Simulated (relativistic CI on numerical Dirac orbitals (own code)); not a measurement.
# Hs3+: what numerical and physical settings do to a radial Dirac CI calculation

Reference input:

```
atom Hs  Z=108  charge=3  electrons=105
nucleus A=269  rms_radius_fm=5.9666
hamiltonian dirac-coulomb  breit=on  qed=on  c_scale=1
orbitals kli  potential=per-configuration
slater_scale 1
correlation none
mixing on
grid step=0.0125 r_max=80.9
scf mixing=0.4 start=green max_iterations=150 tolerance=2e-08 node_fill=0.05
configurations
  [Rn] 5f14 6d4 7s
end
```

Computed lowest total energy -42717.29448 Ha, first excitation 5880.2 cm⁻¹, 13 SCF steps. Runs with settings changed; * marks those that are bad on purpose:

```
                                                      Changed        Outcome   Lowest level    ΔE (Ha)  First excitation (cm⁻¹)  SCF steps                                                                                              Message
                                     start potential previous      converged  6d4 7s 6D_1/2  -2.24e-08                   5880.2         12                                                                                                     
                                               SCF mixing 0.1      converged  6d4 7s 6D_1/2  -2.76e-08                   5880.2         22                                                                                                     
      QED terms off, grid step 0.03, start potential previous      converged  6d4 7s 6D_1/2      -49.6                   5856.9         12                                                                                                     
SCF mixing 0.05, nuclear radius 7.7566 fm, iteration limit 20  not converged                                                            20  SCF of 1s2 2s2 2p6 3s2 3p6 3d10 4s2 4p6 4d10 4f14 5s2 5p6 5d10 5f14 6s2 6p6 6d4 7s did not converge
                              end of the grid at 12.13 bohr *  not converged                                                            13                                                                              orbital 6d5/2 not found
                                             grid step 0.15 *      converged  6d4 7s 6D_1/2      0.723                   5749.3         14                                                          orbitals of one symmetry overlap by 5.7e-04
```

With so few configurations and no correlation, terms lie too far apart (by 10 to 50 % near neutrality), their order can be wrong, and levels of other configurations are missing.
